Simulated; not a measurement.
Reactions of C$_{2}$H$_{7}$FSi (`C[SiH2]CF`).

Program: an electronic-structure code. Geometries: PBE0-D4/def2-TZVP. ΔE: electronic, gas phase. CCSD(T)/CBS adds triple-zeta CCSD(T) − MP2 to the extrapolated MP2 energy (def2 sets, frozen cores). This one scheme is used for every species. Functionals use def2-TZVPP. B3LYP here is the variant with VWN-RPA as its local correlation; programs differ in this. Elements past krypton have def2 core potentials. For Ga, I outer-core shells are correlated without core-valence functions, which leaves a few kJ/mol of doubt a bond. Scalar relativity is left out up to krypton. One conformer a species, not always the lowest. Close contacts that the SMILES don't draw, and that count in the energies: Al···F 2.02 Å in `FC[SiH2][AlH][Cl]`.

| reaction | B3LYP-D4 (kcal/mol) |
| --- | --- |
| `C[SiH2]CF` + CH₃OH → `CO[SiH2]CF` + CH₄ | -24.6 |
| `C[SiH2]CF` + `Ic1ccsc1` → `FC[SiH2]I` + `Cc1ccsc1` | -22.6 |
| `C[SiH2]CF` + `[CH3][AlH][I]` → `C[SiH](I)CF` + `[CH3][AlH2]` | 16.1 |
| `C[SiH2]CF` + `C[S][AlH][Cl]` → `FC[SiH2][AlH][Cl]` + `CSC` | 31.0 |
| `C[SiH2]CF` + `N[SiH2][SiH3]` → `FCN[SiH2][SiH3]` + `C[SiH3]` | 1.9 |
| `C[SiH2]CF` + `OB1CN1` → `C[SiH](O)CF` + `B1CN1` | 1.0 |
| `C[SiH2]CF` + `O[SiH2]F` → `C[SiH2]O[SiH2]F` + `CF` | -31.8 |
| `C[SiH2]CF` + `[SiH3][GaH][SH]` → `[CH3][Ga]([SiH3])[SH]` + `FC[SiH3]` | 2.3 |
| `C[SiH2]CF` + `CB(C)S` → `FC[SiH2]S` + `CB(C)C` | 7.1 |
| `C[SiH2]CF` + `C=CCOC(F)(F)F` → `C[SiH2]OC(F)(F)F` + `C=CCCF` | -39.3 |

Give the CCSD(T)/CBS values in the same order. (An estimate is asked.)

The program gave: -23.4, -22.8, 16.5, 30.8, 2.9, -0.5, -31.6, 1.6, 7.1, -40.7 kcal/mol.

Largest T1 diagnostic: 0.014, for `[SiH3][GaH][SH]`.

Wall-clock times of runs on species here (5 to 13 atoms): PBE0-D4/def2-TZVPP single point (31 runs), 0.25 to 9.5 s each on 2 to 4 threads, plus one NVIDIA H100 GPU for 2 of the runs; PBE0-D4/def2-TZVP vibrational analysis (22 runs), 1.7 s to 4.7 min each on 2 to 4 threads. They ran on various AMD EPYC, Arm Neoverse and Intel Xeon processors (where recorded). Some hosts and some GPUs were shared, so the times are rough. The program was a development build.
